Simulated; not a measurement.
All-electron atom: Md+ in [Rn] 5f13 7s1.

Calculated with a radial shooting solver on a logarithmic mesh with Libxc functionals: scalar-relativistic Kohn-Sham, r2SCAN, spin-polarised, spherical densities, finite nucleus; open shells are filled with parallel spins first (spin-orbit coupling, left out, can overturn this in heavy ions); meta-GGA in the generalised Kohn-Sham scheme; Fermi nuclear charge, rms radius 5.89 fm (estimated from 0.836 A^(1/3) + 0.57 fm).

Energy parts (hartree):
part                       energy
total                 -35612.4761
kinetic                43759.6225
electron-nucleus      -91872.3551
Hartree                13061.1363
exchange-correlation    -560.8799

Orbitals (lengths in bohr, moments of r in powers of bohr):
orbital,occ.,eigenvalue (hartree),<r>
1s up,1,-5379.031,0.01181
1s down,1,-5379.031,0.01181
2s up,1,-1045.350,0.04949
2s down,1,-1045.349,0.04949
2p up,3,-836.1892,0.04751
2p down,3,-836.1890,0.04751
3s up,1,-272.3047,0.1280
3s down,1,-272.2968,0.1280
3p up,3,-215.2986,0.1345
3p down,3,-215.2901,0.1345
3d up,5,-172.7095,0.1232
3d down,5,-172.7029,0.1231
4s up,1,-73.43620,0.2746
4s down,1,-73.43231,0.2747
4p up,3,-54.84305,0.2999
4p down,3,-54.84062,0.2999
4d up,5,-38.52988,0.3100
4d down,5,-38.52673,0.3100
4f up,7,-22.16566,0.2996
4f down,7,-22.15899,0.2996
5s up,1,-17.12824,0.5582
5s down,1,-17.10780,0.5579
5p up,3,-11.19201,0.6334
5p down,3,-11.16410,0.6330
5d up,5,-5.57347,0.7302
5d down,5,-5.54066,0.7299
6s up,1,-2.58408,1.233
6s down,1,-2.56047,1.236
6p up,3,-1.22220,1.580
6p down,3,-1.20522,1.575
5f up,7,-0.46982,1.079
5f down,6,-0.43875,1.081
7s up,1,-0.37220,3.467

The highest occupied level is 7s up at -10.128 eV. The density falls to 0.001 e/bohr^3 at r = 4.34 bohr.

Timing: the calculation behind this took 0.44 s of wall time on one thread (processor not recorded).
